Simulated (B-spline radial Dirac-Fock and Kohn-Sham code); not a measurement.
Elastic scattering of 118 eV electrons by neutral einsteinium

Model: relativistic (Dirac) partial waves in the static field of the Dirac-Fock atom with Furness-McCarthy exchange, without polarisation or absorption potentials. Program: a radial finite-basis atomic code. Below a few hundred eV the neglected polarisation potential matters, most of all at small angles.

```tsv
θ (°)	dσ/dΩ (Å²/sr)	Sherman function
5	34.1	0.003
10	18.1	0.007
15	7.24	0.009
20	2.31	-0.004
25	0.527	-0.094
30	0.0996	-0.522
35	0.196	-0.136
40	0.401	0.028
45	0.514	0.091
50	0.476	0.146
55	0.329	0.226
60	0.158	0.390
65	0.0433	0.830
70	0.0248	0.152
75	0.0909	-0.308
80	0.192	-0.279
85	0.271	-0.258
90	0.289	-0.260
95	0.246	-0.285
100	0.175	-0.324
105	0.124	-0.300
110	0.129	-0.115
115	0.194	0.038
120	0.286	0.092
125	0.354	0.111
130	0.351	0.126
135	0.265	0.153
140	0.132	0.219
145	0.0260	0.446
150	0.0334	-0.238
155	0.216	-0.118
160	0.580	-0.064
165	1.06	-0.038
170	1.55	-0.022
175	1.91	-0.010
```

The total elastic cross section is 8.08 Å², the first transport cross section 3.47 Å² and the second, weighted with (3/2) sin²θ, 2.96 Å². The mean deflection is ⟨1 − cos θ⟩ = 0.429, and 21 % of the collisions scatter beyond 90°.

On this grid of angles the cross section has minima near 30°, 70°, 105°, 145°, from interference among the few low partial waves with large phase shifts.

Values without a named source are computed, but for edge energies of neutral atoms, which are taken from tables.
